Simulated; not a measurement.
Results of a calculation; reference values are marked as such.
Np18+, configuration [Xe] 4f14 5d7. Code: a radial shooting solver on a logarithmic mesh with Libxc functionals. Model: Dirac Kohn-Sham, BLYP, spin-unpolarised, spherical densities, finite nucleus; open shells fill j = l - 1/2 first; Fermi nuclear charge, rms radius 5.7436 fm.

Unscreened Slater integrals over Kohn-Sham orbitals (eV). Large and small components are both included. Empty in this configuration: 6s1/2.

F0(5d5/2,5d5/2): 30.485
F2(5d5/2,5d5/2): 16.275
F4(5d5/2,5d5/2): 11.213
F0(5d5/2,5d3/2): 30.855
F2(5d5/2,5d3/2): 16.448
G2(5d5/2,5d3/2): 16.394
G4(5d5/2,5d3/2): 11.297
F0(5d5/2,5p3/2): 31.892
F2(5d5/2,5p3/2): 16.943
G1(5d5/2,5p3/2): 21.368
G3(5d5/2,5p3/2): 13.601
F0(5d5/2,5p1/2): 33.119
G3(5d5/2,5p1/2): 12.638
F0(5d5/2,6s1/2): 23.690
G2(5d5/2,6s1/2): 4.2374
F0(5d3/2,5d3/2): 31.245
F2(5d3/2,5d3/2): 16.661
F0(5d3/2,5p3/2): 32.337
F2(5d3/2,5p3/2): 17.255
G1(5d3/2,5p3/2): 21.890
G3(5d3/2,5p3/2): 13.949
F0(5d3/2,5p1/2): 33.644
G1(5d3/2,5p1/2): 20.968
F0(5d3/2,6s1/2): 23.833
G2(5d3/2,6s1/2): 3.9023
F0(5p3/2,5p3/2): 33.591
F2(5p3/2,5p3/2): 18.160
F0(5p3/2,5p1/2): 35.113
G2(5p3/2,5p1/2): 17.911
F0(5p3/2,6s1/2): 24.232
G1(5p3/2,6s1/2): 2.7432
F0(5p1/2,5p1/2): 37.000
F0(5p1/2,6s1/2): 24.723
G1(5p1/2,6s1/2): 2.2906
F0(6s1/2,6s1/2): 20.712

The run behind this took 0.18 s of wall time on one thread (processor not recorded).
